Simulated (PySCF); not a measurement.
Bonds: Al1-C2, Al1-C3, Al1-C4, Al1-C13, C4-C5, C4-C9, C4-Al10, C5-C6, C6-C7, C7-C8, C8-C9, Al10-C11, Al10-C12, Al10-C13, C13-C14, C13-C18, C14-C15, C15-C16, C16-C17, C17-C18. C2 carries H19, H20, H21; C3 carries H22, H23, H24; C5 carries H25; C6 carries H26; C7 carries H27; C8 carries H28; C9 carries H29; C11 carries H30, H31, H32; C12 carries H33, H34, H35; C14 carries H36; C15 carries H37; C16 carries H38; C17 carries H39; C18 carries H40.

Calculated, not measured (PySCF): GIAO PBE0/pcSseg-1 (pcSseg-2 on Al) shieldings, structure optimised with PBE0-D3(BJ)/def2-SVP. No solvent model, a single conformation, non-relativistic, fast rotation and ring inversion assumed for equivalent nuclei.

Shifts are taken against calculated references (same method and geometry level): TMS for $^{13}$C (σ = 184.41 ppm) and $^{1}$H (σ = 31.27 ppm); $^{27}$Al (σ = 576.18 ppm) against [Al(H2O)6]3+.

```csv
atoms,nucleus,count,δ (ppm)
H26/H28/H37/H39,$^{1}$H,4,7.56
C7/C16,$^{13}$C,2,140.8
C6/C8/C15/C17,$^{13}$C,4,?
C2/C3/C11/C12,$^{13}$C,4,-5.4
C4/C13,$^{13}$C,2,?
H19/H20/H21/H22/H23/H24/H30/H31/H32/H33/H34/H35,$^{1}$H,12,-0.58
Al1/Al10,$^{27}$Al,2,165.4
C5/C9/C14/C18,$^{13}$C,4,161.5
H27/H38,$^{1}$H,2,?
H25/H29/H36/H40,$^{1}$H,4,8.50
```

Q: Estimate the values marked ?.

A: 
- C4/C13: 137.5 ppm, carbon bonded to 2 C, 2 Al
- C6/C8/C15/C17: 132.3 ppm, carbon bonded to 2 C, H
- H27/H38: 7.66 ppm, hydrogen on a carbon bonded to 2 C

Shifts are as computed, not scaled to solution data. Of 1328 compounds with measured shifts, 309 miss one by over three times the rms of a fit or turn the order of signals round; such compounds aren't used in these exercises. Signals without a measured value on file couldn't be tested in this way.

Time and hardware: the PBE0/pcSseg-1 Al:pcSseg-2 NMR shielding run behind this (40 atoms in its input) needed 3 min of wall time on 2 threads of Intel Xeon 6975P-C, with a peak memory of 4.8 GiB. The host was shared, so the time is rough.
